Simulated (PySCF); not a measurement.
# Do core-level shifts follow atomic charges?

C4H11NSi.
SMILES with atom numbers: `[CH2:1]=[CH:2][CH2:3][N:4]([CH3:5])[SiH3:6]`

Binding energies: delta-SCF UKS SCAN, pcX-2 on the ionised atom, pcseg-1 elsewhere, spin-free X2C in PySCF 2.14.0. Charges: PBE0/pcSseg-1 ground-state density, for the ionised atom.

```csv
atom,environment,C 1s (eV),Mulliken (e),IAO (e),Hirshfeld (e),ESP (e)
C1,terminal =CH2 carbon,289.98,-0.154,-0.320,-0.110,-0.493
C2,alkene CH carbon,290.35,-0.274,-0.146,-0.046,-0.026
C5,N-methyl carbon,291.45,-0.072,-0.294,-0.068,-0.350
C3,sp3 carbon bound to nitrogen,291.58,+0.062,-0.146,-0.019,-0.184
```

**Question.** Give the correlation coefficient and slope of binding energy on charge for each scheme.

**Answer.** Mulliken: r = 0.80, slope 4.5 eV per e; Hirshfeld: r = 0.67, slope 13.9 eV per e; IAO: r = 0.26, slope 2.2 eV per e; ESP: r = 0.18, slope 0.7 eV per e. Mulliken charges have the highest r, on only 4 points.

**Question.** The point-charge model writes a binding energy as kq + V + constant, with V the potential of the other atoms' charges at the site. What does it give with the Mulliken charges?

**Answer.** V = Σ 14.40 eV Å × q/r over all other atoms: +0.75 eV at C1, +1.39 eV at C2, -0.62 eV at C5, -3.29 eV at C3. Fitting binding energy − V to q gives k = 18.7 eV per e and leaves an rms residual of 0.74 eV, against 0.42 eV for the fit on q alone. The model has no term for differences in relaxation between sites.

Isolated species at its PBE0-D3(BJ)/def2-SVP geometry (one conformer only).

Conformer computed: `[CH2:1]=[CH:2][CH2:3][N:4]([CH3:5])[SiH3:6]`: C1–C2–C3–N4 12°, C2–C3–N4–C5 79°.

Time and hardware: of two timed runs behind this (inputs of 17 atoms), the shorter took 18 s of wall time and the longer 68 s, on one thread (processor not recorded). Among them: PBE0/pcSseg-1 NMR shielding, 18 s.
